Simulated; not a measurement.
`CO[CH](C)[AlH2]` → `CO[CH2][AlH2]` + `[CH2]` (triplet)  (formal loss of a carbene)

Computed with an electronic-structure code on PBE0-D4/def2-TZVP structures; ΔE is electronic, products minus reactants. CCSD(T)/CBS adds triple-zeta CCSD(T) − MP2 to the extrapolated MP2 energy (def2 sets, frozen cores). This one scheme is used for every species. DFT in def2-TZVPP. Triplets are unrestricted, without spin–orbit coupling. Each species was taken in one conformer, which may not be the lowest.

`CO[CH](C)[AlH2]`:

Cartesian coordinates in Å:
```
C 0.397 -0.719 -1.844
O 0.741 0.239 -0.893
C 0.252 -0.090 0.403
C 0.848 0.913 1.379
Al -1.739 -0.001 0.520
H 0.831 -1.702 -1.609
H 0.774 -0.387 -2.812
H -0.698 -0.841 -1.925
H 0.622 -1.093 0.678
H 0.556 0.676 2.406
H 1.941 0.900 1.327
H 0.525 1.935 1.158
H -2.470 -0.598 1.803
H -2.579 0.768 -0.589
```

`CO[CH2][AlH2]`:

Z-matrix (Å, degrees):
```
C
O 1 1.401
H 1 1.099 2 111.4
H 1 1.091 2 107.8 3 119.6
H 1 1.100 2 111.4 3 -120.8
C 2 1.411 1 112.8 3 60.4
Al 6 1.971 2 111.2 1 -180.0
H 6 1.106 2 110.7 1 -57.6
H 6 1.106 2 110.7 1 57.7
H 7 1.585 6 122.0 2 0.1
H 7 1.591 6 117.2 2 -179.9
```

`[CH2]` (triplet):

Z-matrix (Å, degrees):
```
C
H 1 1.079
H 1 1.079 2 134.9
```

| level | ΔE (eV) |
| --- | --- |
| ωB97M-V | 4.51 |
| RPA@PBE/def2-TZVPP | 4.30 |

**Question.** What does CCSD(T)/CBS give? (Estimate.)

**Answer.** The calculation gave: +4.49 eV. The listed levels differ from it by 0.02, -0.19 eV.

Largest T1 diagnostic among the species: 0.011.

From PBE to PBE0 (25 % exact exchange), in def2-TZVPP and without D4, ΔE moves by −0.10 eV. In def2-TZVPP, CCSD(T) changes the Hartree–Fock value by +1.50 eV (the triples alone add +0.13 eV) and MP2 changes it by +1.64 eV.

CCSD(T)/CBS has its own doubt, a few kJ/mol and more with outer-core shells, so smaller differences from it don't rank the levels.

Wall-clock times of runs on species here (3 to 14 atoms): PBE0-D4/def2-TZVPP single point (3 runs), 0.5 to 4.2 s each; B97M-V/def2-TZVPP single point (3 runs), 1.1 to 15 s each; wB97M-V/def2-TZVPP single point (3 runs), 1.6 to 17 s each; PBE0-D4/def2-TZVP relaxation (3 runs), 2.4 to 31 s each; CCSD(T)/def2-TZVPP single point (3 runs), 1 s to 7.8 min each; PBE0-D4/def2-TZVP vibrational analysis (3 runs), 1.9 s to 3.2 min each. They ran on 2 to 4 threads of various AMD EPYC, Arm Neoverse and Intel Xeon processors. The hosts were shared, and the program was a development build.
